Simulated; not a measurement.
Ionisation ladder of tellurium, from Te to Te21+. Each ion is in the ground configuration listed by NIST, and IE = E(next ion) - E(this ion). All-electron calculation, scalar-relativistic Kohn-Sham, exchange-only LDA, spin-polarised, spherical densities, point nucleus; open shells are filled with parallel spins first (spin-orbit coupling, left out, can overturn this in heavy ions). Program: a radial shooting solver on a logarithmic mesh with Libxc functionals.

\begin{tabular}{lrrrrrrrrr}
species & configuration & E (hartree) & IE, Delta-SCF (eV) & -e(HOMO) (eV) & HOMO & <r> HOMO (bohr) & IE, NIST (eV) & kind & error (eV) \\ \hline
Te & [Kr] 4d10 5s2 5p4 & -6783.89517 & 7.465 & 4.150 & 5p down & 2.75 & 9.010 & exp. & -1.545 \\
Te+ & [Kr] 4d10 5s2 5p3 & -6783.62085 & 17.898 & 13.719 & 5p up & 2.49 & 18.6 & exp. & -0.702 \\
Te2+ & [Kr] 4d10 5s2 5p2 & -6782.96312 & 26.684 & 22.201 & 5p up & 2.35 & 27.84 & exp. & -1.156 \\
Te3+ & [Kr] 4d10 5s2 5p1 & -6781.98248 & 35.915 & 31.259 & 5p up & 2.24 & 37.416 & exp. & -1.501 \\
Te4+ & [Kr] 4d10 5s2 & -6780.66264 & 57.712 & 52.326 & 5s & 1.87 & 59 & exp. & -1.588 \\
Te5+ & [Kr] 4d10 5s1 & -6778.54176 & 70.670 & 65.017 & 5s up & 1.82 & 69 & theory & +1.570 \\
Te6+ & [Kr] 4d10 & -6775.94470 & 122.51 & 111.94 & 4d & 0.947 & 124.2 & exp. & -1.7 \\
Te7+ & [Kr] 4d9 & -6771.44258 & 144.26 & 133.28 & 4d down & 0.924 & 143 & theory & +1.3 \\
Te8+ & [Kr] 4d8 & -6766.14099 & 166.79 & 155.44 & 4d down & 0.903 & 167 & theory & -0.2 \\
Te9+ & [Kr] 4d7 & -6760.01154 & 190.02 & 178.34 & 4d down & 0.884 & 191 & theory & -1.1 \\
Te10+ & [Kr] 4d6 & -6753.02860 & 213.85 & 201.89 & 4d down & 0.866 & 215 & theory & -1.1 \\
Te11+ & [Kr] 4d5 & -6745.16959 & 245.79 & 233.08 & 4d up & 0.846 & 245 & theory & +0.8 \\
Te12+ & [Kr] 4d4 & -6736.13695 & 271.75 & 258.73 & 4d up & 0.830 & 272 & theory & -0.2 \\
Te13+ & [Kr] 4d3 & -6726.15015 & 298.34 & 285.02 & 4d up & 0.815 & 299 & theory & -0.7 \\
Te14+ & [Kr] 4d2 & -6715.18642 & 325.50 & 311.90 & 4d up & 0.801 & 328 & theory & -2.5 \\
Te15+ & [Kr] 4d1 & -6703.22465 & 353.17 & 339.34 & 4d up & 0.787 & 354 & theory & -0.8 \\
Te16+ & [Kr] & -6690.24584 & 463.91 & 449.29 & 4p & 0.735 & 461 & theory & +2.9 \\
Te17+ & [Ar] 3d10 4s2 4p5 & -6673.19749 & 493.53 & 478.88 & 4p down & 0.727 & 491 & theory & +2.5 \\
Te18+ & [Ar] 3d10 4s2 4p4 & -6655.06073 & 522.98 & 508.49 & 4p down & 0.719 & 522 & theory & +1.0 \\
Te19+ & [Ar] 3d10 4s2 4p3 & -6635.84162 & 561.85 & 546.44 & 4p up & 0.711 & 555 & theory & +6.8 \\
Te20+ & [Ar] 3d10 4s2 4p2 & -6615.19415 & 593.06 & 577.63 & 4p up & 0.703 & 599 & theory & -5.9 \\
Te21+ & [Ar] 3d10 4s2 4p1 & -6593.39972 & 624.08 & 608.83 & 4p up & 0.696 & 633 & theory & -8.9 \\
\end{tabular}

Reference values: NIST Atomic Spectra Database (exp. = measured, semi-emp. = semi-empirical, theory = theoretical value adopted there). Errors are taken from the NIST values before rounding. The ionisation energy per charge of the ion left behind rises most, in proportion, at Te6+ ([Kr] 4d10), from 11.778 to 17.501 eV. Against the entries that are not theoretical the mean signed error is -5.5 % and the largest -17.1 %. Open shells are spherical and high-spin; term and fine-structure splittings are not resolved. Spin-orbit splitting is averaged out at the scalar-relativistic level.

Timing: 23 timed runs behind this needed 0.14 to 2.6 s of wall time each (median 0.17 s), on one thread (processor not recorded).
